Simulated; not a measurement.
Geometry optimisation, DFT PBE-D3(BJ), scalar-relativistic, plane waves, PAW.

Input:

```yaml
crystal:
  lattice:
    - [7.398, 0.0, 0.0]
    - [-3.699, 6.406856, 0.0]
    - [0.0, 0.0, 11.0]
  atoms:
    - { symbol: C, position: [0.0, 0.0, 0.0909091] }
    - { symbol: C, position: [0.2222222, 0.1111111, 0.0909091] }
    - { symbol: C, position: [0.0, 0.3333333, 0.0909091] }
    - { symbol: C, position: [0.2222222, 0.4444444, 0.0909091] }
    - { symbol: C, position: [0.0, 0.6666667, 0.0909091] }
    - { symbol: C, position: [0.2222222, 0.7777778, 0.0909091] }
    - { symbol: C, position: [0.3333333, 0.0, 0.0909091] }
    - { symbol: C, position: [0.5555556, 0.1111111, 0.0909091] }
    - { symbol: C, position: [0.3333333, 0.3333333, 0.0909091] }
    - { symbol: C, position: [0.5555556, 0.4444444, 0.0909091] }
    - { symbol: C, position: [0.3333333, 0.6666667, 0.0909091] }
    - { symbol: C, position: [0.5555556, 0.7777778, 0.0909091] }
    - { symbol: C, position: [0.6666667, 0.0, 0.0909091] }
    - { symbol: C, position: [0.8888889, 0.1111111, 0.0909091] }
    - { symbol: C, position: [0.6666667, 0.3333333, 0.0909091] }
    - { symbol: C, position: [0.8888889, 0.4444444, 0.0909091] }
    - { symbol: C, position: [0.6666667, 0.6666667, 0.0909091] }
    - { symbol: C, position: [0.8888889, 0.7777778, 0.0909091] }
    - { symbol: S, position: [0.9291741, 0.8751506, 0.2481818] }
    - { symbol: H, position: [0.8172601, 0.6688679, 0.2663636] }
    - { symbol: H, position: [1.1106363, 0.8804711, 0.2663636] }
basis:
  ecutwfc: 420.0
kpoints:
  mp_grid: { grid: [2, 2, 1] }
hamiltonian:
  xc: pbe
  dispersion: d3bj
scf:
  occupations: { method: gaussian, width: 0.05 }
  lower_state_search: "off"
relax:
  f_tol: 0.03
  max_steps: 60
  adjacent_minimum: "off"
```

Run as:

```bash
$ dft run input.yaml --threads 1 --pin off --max-ram 3072MiB --backend cpu --events-out ev --progress --plain --runs-dir out
```

Question: Where does it end, and by what steps?

Answer: The forces met the threshold. The force dipped under the threshold on the way, but the program's further checks kept it going. Limits of this set-up: coarse k mesh, slab without dipole correction. After 30 steps the energy has fallen by 5.431 eV; S19 moved furthest, 1.99 Å. Parted: C1–S19, C18–S19.

```csv
step,energy less start (eV),largest force component (eV/Å),accepted
0,0.0000,6.754,yes
2,-2.7591,4.452,yes
4,-4.3945,2.241,yes
6,-5.1592,0.774,yes
8,-5.4022,0.144,yes
10,-5.3338,1.911,no
12,-5.4238,0.068,yes
14,-5.4263,0.094,yes
16,-5.4274,0.245,no
18,-5.4272,0.268,no
20,-5.3958,1.077,no
22,-5.4292,0.058,yes
24,-5.4301,0.025,yes
26,-5.4305,0.054,yes
28,-5.4307,0.015,yes
30,-5.4308,0.009,yes
```

```xyz
21
Lattice="7.3980 0.0000 0.0000 -3.6990 6.4069 0.0000 0.0000 0.0000 11.0000" Properties=species:S:1:pos:R:3
C -0.079 0.047 0.823
C 1.138 0.751 0.827
C -1.319 2.169 0.828
C -0.079 2.885 0.829
C -2.560 4.318 0.817
C -1.319 5.034 0.824
C 2.380 0.034 0.829
C 3.620 0.750 0.832
C 1.139 2.182 0.831
C 2.380 2.899 0.830
C -0.079 4.318 0.828
C 1.139 5.022 0.829
C 4.838 0.047 0.830
C 6.079 0.763 0.828
C 3.620 2.183 0.831
C 4.838 2.886 0.825
C 2.380 4.306 0.826
C 3.620 5.022 0.818
S 4.443 5.129 4.481
H 3.967 4.128 3.708
H 5.311 5.507 3.516
```

Whether the end is a true minimum wasn't checked by a vibrational analysis.

Run time: 2.2 min on 1 thread of AMD EPYC 7B13 (Zen 3), with other jobs on the host, peak memory 0.68 GiB.
